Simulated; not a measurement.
## Nudged elastic band run: ClH$_{6}$MgNO

Input:

```yaml
crystal:
  periodic: [false, false, false]
  atoms:
    - { symbol: Mg, position_ang: [-1.02358, -0.073264, -0.995692] }
    - { symbol: H, position_ang: [-0.214279, 1.364193, -1.027957] }
    - { symbol: Cl, position_ang: [-2.517784, -1.022542, -2.169678] }
    - { symbol: H, position_ang: [0.565458, -0.014464, 0.833137] }
    - { symbol: "N", position_ang: [-0.146786, -0.91705, 0.549063] }
    - { symbol: H, position_ang: [0.512874, 1.410746, -0.103053] }
    - { symbol: O, position_ang: [1.124115, 1.180812, 0.790906] }
    - { symbol: H, position_ang: [-0.740745, -1.147016, 1.379999] }
    - { symbol: H, position_ang: [0.419215, -1.786331, 0.402196] }
    - { symbol: H, position_ang: [2.02161, 1.004917, 0.341077] }
basis:
  gaussian: { orbitals: STO-3G }
hamiltonian:
  xc: r2scan
  dispersion: d4
neb:
  order_check: false
  images: 5
  f_tol: 0.03
  max_iterations: 60
  final_atoms:
    - { symbol: Mg, position_ang: [-0.18464722, -0.26753901, -0.49460814] }
    - { symbol: H, position_ang: [-1.21784848, 2.42077247, -1.54016209] }
    - { symbol: Cl, position_ang: [-1.27506017, -0.06322024, -2.29996971] }
    - { symbol: H, position_ang: [0.87879792, -0.5411193, 1.09901313] }
    - { symbol: "N", position_ang: [-0.05511092, -1.40277032, 1.07967287] }
    - { symbol: H, position_ang: [-1.12787945, 3.06393288, -1.20581257] }
    - { symbol: O, position_ang: [1.27980645, 0.43917957, 0.41971839] }
    - { symbol: H, position_ang: [-0.69371791, -1.3439347, 1.90564885] }
    - { symbol: H, position_ang: [0.27382617, -2.3953779, 1.07224705] }
    - { symbol: H, position_ang: [2.12193162, 0.09007754, -0.03574979] }
  initial_path:
    images:
      - { positions_ang: [[-1.02358, -0.073264, -0.995692], [-0.214279, 1.364193, -1.027957], [-2.517784, -1.022542, -2.169678], [0.565458, -0.014464, 0.833137], [-0.146786, -0.91705, 0.549063], [0.512874, 1.410746, -0.103053], [1.124115, 1.180812, 0.790906], [-0.740745, -1.147016, 1.379999], [0.419215, -1.786331, 0.402196], [2.02161, 1.004917, 0.341077]] }
      - { positions_ang: [[-1.18270282, -0.07590786, -1.00974511], [-0.23516236, 1.51415482, -0.9559863], [-2.46195542, -1.04791111, -2.35240321], [0.59550105, -0.01583275, 0.83040646], [-0.15114715, -0.97091716, 0.62846506], [0.48956874, 1.46695144, -0.12992791], [1.17709745, 1.14808718, 0.74244181], [-0.68409474, -1.15248232, 1.48941787], [0.4093894, -1.82853243, 0.47551467], [2.04360385, 0.96239118, 0.28181464]] }
      - { positions_ang: [[-1.34182564, -0.07855173, -1.02379821], [-0.25604571, 1.66411663, -0.8840156], [-2.40612685, -1.07328021, -2.53512841], [0.62554411, -0.0172015, 0.82767592], [-0.1555083, -1.02478431, 0.70786712], [0.46626348, 1.52315688, -0.15680281], [1.23007991, 1.11536237, 0.69397763], [-0.62744448, -1.15794864, 1.59883675], [0.3995638, -1.87073386, 0.54883335], [2.06559769, 0.91986536, 0.22255227]] }
      - { positions_ang: [[-1.50094847, -0.08119559, -1.03785132], [-0.27692907, 1.81407845, -0.81204489], [-2.35029827, -1.09864932, -2.71785362], [0.65558716, -0.01857024, 0.82494538], [-0.15986945, -1.07865147, 0.78726917], [0.44295821, 1.57936233, -0.18367772], [1.28306236, 1.08263755, 0.64551344], [-0.57079422, -1.16341496, 1.70825562], [0.3897382, -1.91293529, 0.62215202], [2.08759154, 0.87733954, 0.16328991]] }
      - { positions_ang: [[-1.06218138, -0.14331006, -0.85677026], [-0.59056887, 2.01630979, -1.05475063], [-1.99188557, -0.75350629, -2.57855898], [0.72999075, -0.19275326, 0.9163013], [-0.12494994, -1.18669109, 0.88473707], [-0.08065434, 2.07421918, -0.52438934], [1.28197706, 0.86815156, 0.57024842], [-0.61176878, -1.22358821, 1.77405337], [0.35110086, -2.07374949, 0.7721837], [2.09903823, 0.61491887, 0.09694334]] }
      - { positions_ang: [[-0.6234143, -0.20542453, -0.6756892], [-0.90420868, 2.21854113, -1.29745636], [-1.63347287, -0.40836327, -2.43926435], [0.80439433, -0.36693628, 1.00765722], [-0.09003043, -1.2947307, 0.98220497], [-0.6042669, 2.56907603, -0.86510095], [1.28089176, 0.65366556, 0.49498341], [-0.65274335, -1.28376145, 1.83985111], [0.31246351, -2.23456369, 0.92221538], [2.11048492, 0.3524982, 0.03059678]] }
      - { positions_ang: [[-0.18464722, -0.26753901, -0.49460814], [-1.21784848, 2.42077247, -1.54016209], [-1.27506017, -0.06322024, -2.29996971], [0.87879792, -0.5411193, 1.09901313], [-0.05511092, -1.40277032, 1.07967287], [-1.12787945, 3.06393288, -1.20581257], [1.27980645, 0.43917957, 0.41971839], [-0.69371791, -1.3439347, 1.90564885], [0.27382617, -2.3953779, 1.07224705], [2.12193162, 0.09007754, -0.03574979]] }
```

Launched with:

```bash
$ dft run input.yaml --threads 1 --pin off --max-ram 2048MiB --backend cpu --events-out ev --progress --plain --runs-dir out
```

Output, in part (warnings, iteration lines, the closing report on the highest movable image, with atoms numbered from 0):

```
NEB end point (image 0): max|allowed force component| = 2.365e-2 eV/Å (the criterion of neb.relax_end_points is 1.000e-2)
NEB end point (image 6): max|allowed force component| = 9.163e-3 eV/Å (the criterion of neb.relax_end_points is 1.000e-2)
NEB iter   1: max|band force component| = 5.023e0 eV/Å  barrier→ = 3.1816 eV  barrier← = 3.5267 eV  Δτ_max = 0.2000 Å  (146 SCF iters)
NEB iter   2: max|band force component| = 3.786e0 eV/Å  barrier→ = 1.7307 eV  barrier← = 2.0758 eV  Δτ_max = 0.2000 Å  (118 SCF iters)
NEB iter   3: max|band force component| = 3.878e0 eV/Å  barrier→ = 1.1260 eV  barrier← = 1.4710 eV  Δτ_max = 0.1010 Å  (118 SCF iters)
NEB iter   4: max|band force component| = 2.447e0 eV/Å  barrier→ = 1.1906 eV  barrier← = 1.5356 eV  Δτ_max = 0.1978 Å  (123 SCF iters)
NEB iter   5: max|band force component| = 2.222e0 eV/Å  barrier→ = 1.2696 eV  barrier← = 1.6146 eV  Δτ_max = 0.2000 Å  (127 SCF iters)
NEB iter   6: max|band force component| = 4.093e0 eV/Å  barrier→ = 0.9746 eV  barrier← = 1.3196 eV  Δτ_max = 0.0983 Å  (131 SCF iters)
NEB iter   7: max|band force component| = 1.657e0 eV/Å  barrier→ = 0.7463 eV  barrier← = 1.0914 eV  Δτ_max = 0.1996 Å  (120 SCF iters)
NEB iter   8: max|band force component| = 1.256e0 eV/Å  barrier→ = 0.4233 eV  barrier← = 0.7683 eV  Δτ_max = 0.2000 Å  (118 SCF iters)
NEB iter   9: max|band force component| = 9.581e-1 eV/Å  barrier→ = 0.3680 eV  barrier← = 0.7130 eV  Δτ_max = 0.2000 Å  (120 SCF iters)
NEB iter  10: max|band force component| = 3.345e-1 eV/Å  barrier→ = 0.3217 eV  barrier← = 0.6668 eV  CI = image 2  Δτ_max = 0.1994 Å  (120 SCF iters)
NEB iter  11: max|band force component| = 6.920e-1 eV/Å  barrier→ = 0.4385 eV  barrier← = 0.7836 eV  CI = image 2  Δτ_max = 0.1001 Å  (116 SCF iters)
NEB iter  12: max|band force component| = 4.963e-1 eV/Å  barrier→ = 0.4754 eV  barrier← = 0.8204 eV  CI = image 2  Δτ_max = 0.1978 Å  (119 SCF iters)
NEB iter  13: max|band force component| = 5.477e-1 eV/Å  barrier→ = 0.4637 eV  barrier← = 0.8087 eV  CI = image 2  Δτ_max = 0.0946 Å  (120 SCF iters)
NEB iter  14: max|band force component| = 8.729e-1 eV/Å  barrier→ = 0.5795 eV  barrier← = 0.9246 eV  CI = image 2  Δτ_max = 0.2000 Å  (122 SCF iters)
NEB iter  15: max|band force component| = 5.922e-1 eV/Å  barrier→ = 0.6561 eV  barrier← = 1.0011 eV  CI = image 2  Δτ_max = 0.1985 Å  (115 SCF iters)
NEB iter  16: max|band force component| = 5.486e-1 eV/Å  barrier→ = 0.6183 eV  barrier← = 0.9633 eV  CI = image 2  Δτ_max = 0.1954 Å  (111 SCF iters)
NEB iter  17: max|band force component| = 4.119e-1 eV/Å  barrier→ = 0.5832 eV  barrier← = 0.9282 eV  CI = image 2  Δτ_max = 0.0936 Å  (114 SCF iters)
NEB iter  18: max|band force component| = 4.357e-1 eV/Å  barrier→ = 0.5133 eV  barrier← = 0.8584 eV  CI = image 2  Δτ_max = 0.0754 Å  (121 SCF iters)
NEB iter  19: max|band force component| = 4.205e-1 eV/Å  barrier→ = 0.4682 eV  barrier← = 0.8133 eV  CI = image 2  Δτ_max = 0.0379 Å  (125 SCF iters)
NEB iter  20: max|band force component| = 4.519e-1 eV/Å  barrier→ = 0.4526 eV  barrier← = 0.7977 eV  CI = image 2  Δτ_max = 0.0761 Å  (111 SCF iters)
NEB iter  21: max|band force component| = 1.979e-1 eV/Å  barrier→ = 0.4522 eV  barrier← = 0.7973 eV  CI = image 2  Δτ_max = 0.1188 Å  (116 SCF iters)
NEB iter  22: max|band force component| = 2.429e-1 eV/Å  barrier→ = 0.4505 eV  barrier← = 0.7956 eV  CI = image 2  Δτ_max = 0.0592 Å  (116 SCF iters)
NEB iter  23: max|band force component| = 1.106e-1 eV/Å  barrier→ = 0.4463 eV  barrier← = 0.7913 eV  CI = image 2  Δτ_max = 0.0829 Å  (112 SCF iters)
NEB iter  24: max|band force component| = 1.083e-1 eV/Å  barrier→ = 0.4459 eV  barrier← = 0.7909 eV  CI = image 2  Δτ_max = 0.1184 Å  (112 SCF iters)
NEB iter  25: max|band force component| = 1.261e-1 eV/Å  barrier→ = 0.4456 eV  barrier← = 0.7906 eV  CI = image 2  Δτ_max = 0.0593 Å  (103 SCF iters)
NEB iter  26: max|band force component| = 6.820e-2 eV/Å  barrier→ = 0.4454 eV  barrier← = 0.7904 eV  CI = image 2  Δτ_max = 0.0593 Å  (100 SCF iters)
NEB iter  27: max|band force component| = 2.525e-2 eV/Å  barrier→ = 0.4454 eV  barrier← = 0.7904 eV  CI = image 2  Δτ_max = 0.0000 Å  (198 SCF iters)
Total energy: -21349.06701781 eV, -784.5637419872 hartree
Atom 0 at    -0.928611     0.153059    -0.633922 Å, force    -0.000736    -0.006887    -0.007272 eV/Å
Atom 1 at    -0.899946     1.745165    -0.251395 Å, force     0.001717     0.000219     0.006799 eV/Å
Atom 2 at    -1.038969    -0.872175    -2.499006 Å, force    -0.000252    -0.001005     0.000668 eV/Å
Atom 3 at     0.633849    -0.353709     0.721814 Å, force     0.001993     0.005038    -0.002441 eV/Å
Atom 4 at    -0.275225    -0.987495     0.841563 Å, force    -0.006236     0.010827     0.007511 eV/Å
Atom 5 at     0.336494     1.521940    -0.018307 Å, force     0.007215    -0.001315    -0.008791 eV/Å
Atom 6 at     1.191338     0.864418     0.122222 Å, force    -0.006518    -0.006735     0.015853 eV/Å
Atom 7 at    -0.602856    -0.922206     1.832327 Å, force     0.001472    -0.005324    -0.000215 eV/Å
Atom 8 at    -0.037722    -1.993224     0.682380 Å, force     0.001608     0.000897    -0.004333 eV/Å
Atom 9 at     1.621746     0.844228    -0.797676 Å, force    -0.000262     0.004286    -0.007780 eV/Å
Dipole moment:     0.232799    -0.009689     1.099103 e Å
```

The forces met the threshold. A structure lower than the last end lies on the path between it and the top, so the climb from that side starts below the end, which may itself be a saddle point or a shallow side well. A vibrational analysis at the climbing image gives one clearly imaginary mode, 320i cm⁻¹: a first-order saddle point. The orbitals stay closed-shell, which can raise the energy where a bond breaks towards radicals; this wasn't checked here. Limits of this set-up: minimal basis.

Final band (atoms are numbered from 1 in the order of the input):

```json
{"image": "0", "path coordinate (Å)": "0.00", "energy (eV)": "0.00", "Mg1–H2 (Å)": "1.65", "H6–O7 (Å)": "1.11", "Mg1–H4 (Å)": "2.42"}
{"image": "1", "path coordinate (Å)": "1.34", "energy (eV)": "0.10", "Mg1–H2 (Å)": "1.65", "H6–O7 (Å)": "1.10", "Mg1–H4 (Å)": "2.37"}
{"image": "2", "path coordinate (Å)": "2.69", "energy (eV)": "0.45", "Mg1–H2 (Å)": "1.64", "H6–O7 (Å)": "1.09", "Mg1–H4 (Å)": "2.13"}
{"image": "3", "path coordinate (Å)": "4.08", "energy (eV)": "-0.35", "Mg1–H2 (Å)": "2.73", "H6–O7 (Å)": "1.73", "Mg1–H4 (Å)": "1.95"}
{"image": "4", "path coordinate (Å)": "5.46", "energy (eV)": "-0.35", "Mg1–H2 (Å)": "2.85", "H6–O7 (Å)": "2.81", "Mg1–H4 (Å)": "1.94"}
{"image": "5", "path coordinate (Å)": "6.85", "energy (eV)": "-0.35", "Mg1–H2 (Å)": "2.88", "H6–O7 (Å)": "4.12", "Mg1–H4 (Å)": "1.93"}
{"image": "6", "path coordinate (Å)": "8.24", "energy (eV)": "-0.35", "Mg1–H2 (Å)": "3.06", "H6–O7 (Å)": "3.92", "Mg1–H4 (Å)": "1.94"}
```

Run time: 6.8 min on 1 thread of Intel(R) Xeon(R) Processor @ 2.70GHz, with other jobs on the host, peak memory 0.13 GiB.
